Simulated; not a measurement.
C2H6FGaO (`[CH3][GaH][O]CF`) at its PBE0-D4/def2-TZVP geometry, where that method's forces vanish. Total charge 0; spin multiplicity 1.

```csv
atom,x (Å),y (Å),z (Å)
C1,-1.5214,-0.8344,-0.0556
Ga2,0.3177,-1.1008,-0.6565
O3,1.4778,0.2813,-0.4436
C4,1.1671,1.3600,0.3152
F5,0.7649,0.9637,1.5932
H6,-1.8853,0.1465,-0.3697
H7,-1.5455,-0.8560,1.0363
H8,-2.1927,-1.6027,-0.4398
H9,1.0352,-2.2983,-1.3464
H10,2.0523,1.9905,0.4514
H11,0.3299,1.9500,-0.0846
```

Question: For each bond, give half the difference of the two atoms' forces along it (eV/Å; positive pushes the atoms apart) under PBE-D4, r2SCAN-D4, B3LYP-D4, ωB97M-V in def2-TZVPP. (An estimate is asked.)

Answer: the program gave:
| bond | length (Å) | PBE-D4 | r2SCAN-D4 | B3LYP-D4 | ωB97M-V |
| --- | --- | --- | --- | --- | --- |
| C1–Ga2 | 1.953 | -0.05 | 0.00 | 0.17 | 0.04 |
| C1–H6 | 1.092 | 0.11 | -0.01 | -0.07 | -0.05 |
| C1–H7 | 1.092 | 0.10 | -0.01 | -0.07 | -0.05 |
| C1–H8 | 1.090 | 0.10 | 0.00 | -0.07 | -0.04 |
| Ga2–O3 | 1.817 | 0.24 | -0.04 | 0.11 | 0.00 |
| Ga2–H9 | 1.557 | -0.05 | -0.10 | -0.15 | -0.14 |
| O3–C4 | 1.355 | 0.32 | 0.24 | 0.20 | 0.24 |
| C4–F5 | 1.397 | 0.51 | 0.33 | 0.39 | 0.21 |
| C4–H10 | 1.095 | 0.05 | -0.09 | -0.19 | -0.19 |
| C4–H11 | 1.099 | 0.01 | -0.10 | -0.16 | -0.17 |

B3LYP here is the variant with VWN-RPA as its local correlation; programs differ in this.

Wall-clock times of runs on this molecule (11 atoms): PBE-D4/def2-TZVPP single point, 2.9 s; PBE0-D4/def2-TZVPP single point, 3.9 s; B3LYP-D4/def2-TZVPP single point, 6 s; r2SCAN-D4/def2-TZVPP single point, 6.5 s; wB97M-V/def2-TZVPP single point, 14 s; PBE0-D4/def2-TZVP relaxation, 87 s. They ran on 4 threads of Arm Neoverse V1. The hosts were shared with other jobs. The program was a development build.
